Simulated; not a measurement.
Reactions of C$_{3}$H$_{7}$FOSi (`C=C[SiH](F)OC`).

Program: an electronic-structure code. Geometries: PBE0-D4/def2-TZVP. ΔE: electronic, gas phase. CBS: MP2 limit from def2 TZ/QZ plus the TZ coupled-cluster correction, frozen cores. This one scheme is used for every species, atoms too. Functionals use def2-TZVPP. No spin–orbit coupling; open shells (•) take unrestricted orbitals. Spin–orbit coupling would lower the free atoms: a little for C, F, O, Si. Bonds to Br, Ge, Se are less sure, by a few kJ/mol each and by 10 to 20 or more in all where they break to atoms, as the def2 sets lack core-valence functions. Scalar relativity is left out up to krypton. One conformer a species, not always the lowest.

```tsv
reaction	CCSD(T)/CBS(def2) (kJ/mol)
`C=C[SiH](F)OC` → `C=C(F)O[SiH2]C`	?
`C=C[SiH](F)OC` + HBr → `C=C[SiH](F)Br` + CH₃OH	10
`C=C[SiH](F)OC` + `[OH][GeH3]` → `CO[SiH](F)[O][GeH3]` + ethylene	-134
`C=C[SiH](F)OC` → 3 C• + F• + 7 H• + O• + Si•	5274
`C=C[SiH](F)OC` + silanol → `C=C[SiH](F)O[SiH3]` + CH₃OH	-19
`C=C[SiH](F)OC` + NH₃ → `C=C[SiH](N)OC` + H–F	87
`C=C[SiH](F)OC` + H₂S → `CO[SiH](F)S` + ethylene	-54
`C=C[SiH](F)OC` + `N=C=O` → `CO[SiH](F)N=C=O` + ethylene	-104
`C=C[SiH](F)OC` + H–F → `C=C[SiH](F)F` + CH₃OH	?
`C=C[SiH](F)OC` + `O[SiH2][SeH]` → `C=C[Se][SiH2]O` + `CO[SiH2]F`	?
```

(1) Fill in the missing values. (An estimate is asked.)

Largest T1 diagnostic: 0.018, for `N=C=O`.

Results:

(1) Computed: `C=C[SiH](F)OC` → `C=C(F)O[SiH2]C`: +178.4 kJ/mol; `C=C[SiH](F)OC` + H–F → `C=C[SiH](F)F` + CH₃OH: -37.8 kJ/mol; `C=C[SiH](F)OC` + `O[SiH2][SeH]` → `C=C[Se][SiH2]O` + `CO[SiH2]F`: +44.8 kJ/mol.

Wall-clock times of runs on species here (2 to 15 atoms): PBE0-D4/def2-TZVPP single point (21 runs), 0.15 to 27 s each on 2 to 4 threads, plus one NVIDIA H100 GPU for 6 of the runs; PBE0-D4/def2-TZVP vibrational analysis (17 runs), 1.2 s to 3.5 min each on 2 to 4 threads, plus one NVIDIA H100 GPU for 4 of the runs. They ran on various AMD EPYC, Arm Neoverse and Intel Xeon processors (where recorded). Some hosts and some GPUs were shared with other jobs. The program was a development build.
